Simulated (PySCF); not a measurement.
Species: C₄H₁₀Se.
InChI=1S/C4H10Se/c1-3-4-5-2/h3-4H2,1-2H3

Level: wB97X-D/def2-SVPD in PySCF, non-relativistic, on one gas-phase PBE0-D3(BJ)/def2-SVP geometry that isn't relaxed in the solvent. The solvent is an IEF-PCM continuum (van der Waals radii × 1.2), and excitations are vertical TDDFT with non-equilibrium linear response and a frozen core. Specific hydrogen bonds and non-electrostatic terms are outside this model. Spin–orbit coupling is left out although an atom past zinc is present.

Gas-phase singlets (H = HOMO, L = LUMO):

| state | E (eV) | λ (nm) | f | leading configuration |
| --- | --- | --- | --- | --- |
| S1 | 4.837 | 256 | 0.000 | H→L 80% |
| S2 | 5.745 | 216 | 0.034 | H→L+1 57% |
| S3 | 6.130 | 202 | 0.031 | H→L+2 54% |
| S4 | 6.638 | 187 | 0.043 | H→L+3 87% |
| S5 | 6.966 | 178 | 0.001 | H→L+5 62% |

Question: How does the list change in dichloromethane (ε = 8.93)?

Answer: 
```csv
state,E (eV),λ (nm),f,leading configuration,change by rank (eV)
S1,4.936,251,0.000,H→L 81%,+0.099
S2,5.730,216,0.061,H→L+1 80%,-0.015
S3,6.281,197,0.061,H→L+2 74%,+0.151
S4,6.707,185,0.072,H→L+3 90%,+0.069
S5,7.179,173,0.002,H→L+5 61%,+0.213
```

Question: How does the list change in acetonitrile (ε = 35.69)?

Answer: 
| state | E (eV) | λ (nm) | f | leading configuration | change by rank (eV) |
| --- | --- | --- | --- | --- | --- |
| S1 | 4.961 | 250 | 0.000 | H→L 82% | +0.124 |
| S2 | 5.736 | 216 | 0.061 | H→L+1 82% | -0.009 |
| S3 | 6.318 | 196 | 0.063 | H→L+2 76% | +0.188 |
| S4 | 6.720 | 184 | 0.071 | H→L+3 90% | +0.082 |
| S5 | 7.214 | 172 | 0.002 | H→L+5 61% | +0.248 |

Question: The ground-state energy changes by -0.139 eV from gas to acetonitrile. By how much does the total energy of gas-phase S1 change?

Answer: E(S1) = E(S0) + excitation energy, so it changes by -0.139 + 0.124 = -0.015 eV: it is lowered less than the ground state, which is what a blue shift means. This is the vertical state, with the slow part of the continuum still set for S0.

Question: How do the frontier levels move from gas to acetonitrile?

Answer: 
```tsv
orbital	gas (eV)	solvent (eV)	change (eV)
LUMO+2	2.31	2.42	+0.11
LUMO+1	2.04	1.96	-0.08
LUMO	1.73	1.75	+0.02
HOMO	-7.84	-7.99	-0.15
HOMO-1	-10.21	-10.22	-0.01
HOMO-2	-11.19	-11.01	+0.18
HOMO-3	-11.51	-11.36	+0.15
```

The HOMO–LUMO gap goes from 9.57 to 9.75 eV. Rows go by rank; for HOMO-3 and HOMO-2 the atom shares or the degeneracy differ between the runs, so the row needn't follow one orbital.

The values belong to the conformer `[CH3:1][CH2:2][CH2:3][Se:4][CH3:5]`: C1–C2–C3–Se4 179°, C2–C3–Se4–C5 70°.

The pairwise dispersion term of wB97X-D wasn't added to the energies; at a given geometry it leaves orbitals and properties as they are.

Cost: 3 timed runs behind this (TDDFT wB97X-D/def2-SVPD; inputs of 15 atoms) took 31 to 39 s of wall time each, on one thread (processor not recorded).
